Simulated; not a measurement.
`[SiH3][O][Hf]([Cl])([Cl])[Cl]` + CH₃OH → `C[O][Hf]([Cl])([Cl])[Cl]` + silanol  (ligand exchange at the Hf–O bond)

Program: an electronic-structure code. Geometries: PBE0-D4/def2-TZVP. ΔE: electronic, gas phase. CBS: MP2 limit from def2 TZ/QZ plus the TZ coupled-cluster correction, frozen cores. This one scheme is used for every species. DFT in def2-TZVPP. def2 core potentials past Kr. For Hf outer-core shells are correlated without core-valence functions, which leaves a few kJ/mol of doubt a bond. Each species was taken in one conformer, which may not be the lowest.

```json
{"level": "LC-ωPBE", "ΔE (kJ/mol)": "6.9"}
{"level": "HF/def2-TZVPP", "ΔE (kJ/mol)": "14.3"}
```

(1) What does CCSD(T)/CBS give? (An estimate is asked.)

Largest T1 diagnostic among the species: 0.014.

Results:

(1) Computed: +11.0 kJ/mol. The listed levels differ from it by -4.1, 3.3 kJ/mol.

In def2-TZVPP, CCSD(T) changes the Hartree–Fock value by −3.4 kJ/mol (the triples alone add −1.0 kJ/mol) and MP2 changes it by −5.8 kJ/mol. From BLYP to BHLYP (50 % exact exchange), in def2-TZVPP and without D4, ΔE moves by +3.7 kJ/mol.

CCSD(T)/CBS has its own doubt, a few kJ/mol and more with outer-core shells, so smaller differences from it don't rank the levels.

Wall-clock times of runs on species here: PBE0-D4/def2-TZVP vibrational analysis (3 runs), 22 to 87 s each. They ran on 2 threads of AMD EPYC 7R13 (where recorded), plus one NVIDIA H100 GPU for one of the runs. Some shared hosts and GPUs; development build.
